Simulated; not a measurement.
```yaml
crystal:
  periodic: [false, false, false]
  atoms:
    - {symbol: Pb, position_ang: [0.178186, 0.139082, 2.201837]}
    - {symbol: Pb, position_ang: [1.406122, 1.116963, -1.293930]}
    - {symbol: Pb, position_ang: [-1.698298, -1.095064, -0.902915]}
    - {symbol: Te, position_ang: [-1.226113, 1.730306, 0.053321]}
    - {symbol: Cl, position_ang: [-0.198537, -0.274812, -3.139187]}
    - {symbol: Cl, position_ang: [-1.948977, -1.668368, 1.840259]}
    - {symbol: Cl, position_ang: [2.473909, 1.482567, 1.284528]}
    - {symbol: Cl, position_ang: [1.013697, -1.430675, -0.043902]}
basis:
  gaussian: {orbitals: def2-TZVP, initial_orbitals: start.molden}
total_charge: 1
magnetization: {spin_polarized: true, initial_magnetization: 1}
hamiltonian: {xc: {name: wB97M-V}}
scf: {omitted_lower_state_checks: [starts]}
output: {orbitals: {seedname: orbitals}}
```

The file start.molden holds the orbitals of an earlier run on this structure, at another level or in another basis.

```sh
$ dft run in.yaml --threads 4 --pin off --events-out ev --progress --plain --max-ram 8704MiB
```

(1) Does this run fit into the memory that it is given?

## Answers

(1) No. It has 348 basis functions, and the program plans for 9 GiB where 8 GiB are given.

Timing: the wB97M-V/def2-TZVP single point behind this (8 atoms in its input) lasted 13 s of wall time on 4 threads of Arm Neoverse N1. The host was shared, so the time is rough. The program was a development build.
